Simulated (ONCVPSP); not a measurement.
## LDA (Perdew-Wang 92) ONCV dataset for gold, scalar-relativistic all-electron reference.

* Element: gold (Au)
* Generator: ONCVPSP 4.0.1
* Type: optimised norm-conserving Vanderbilt (ONCV)
* Functional: LDA (Perdew-Wang 92)
* Relativity: scalar-relativistic
* Frozen core: [Kr] 4d10 4f14 5s2
* Valence charge: 17
* Reference configuration: 5p6 5d10 (charge +1)
* Partial waves: s scattering state at 0.46 Ha: rc 1.30 bohr, ncon 4, nbas 7, qcut 6.2 1/bohr, 2 projectors, debl 2.7 Ha; 5p: rc 1.50 bohr, ncon 3, nbas 7, qcut 8.3 1/bohr, 1 projector; 5d: rc 1.30 bohr, ncon 4, nbas 8, qcut 7.5 1/bohr, local
* Local potential: the d channel
* Core correction: Teter function fitted to the true core (icmod 2), fcfact 0.65

All-electron outer shells of the reference configuration (LDA (PZ), scalar-relativistic, ld1.x):

```
shell  level (eV)  outermost node (bohr)  outermost maximum (bohr)
   5p      -68.67                   0.52                      0.96
   5d      -15.62                   0.56                      1.21
```

Does this generation succeed?

No. ONCVPSP 4.0.1 stopped with "optimize: ERROR ps0norm > uunorm, code will stop": the continuity conditions at rc already need more norm inside rc than the all-electron wave has, so norm conservation cannot be met. It happened in the s channel.

Cost: the ONCVPSP run behind this lasted 0.38 s of wall time on one thread (processor not recorded).
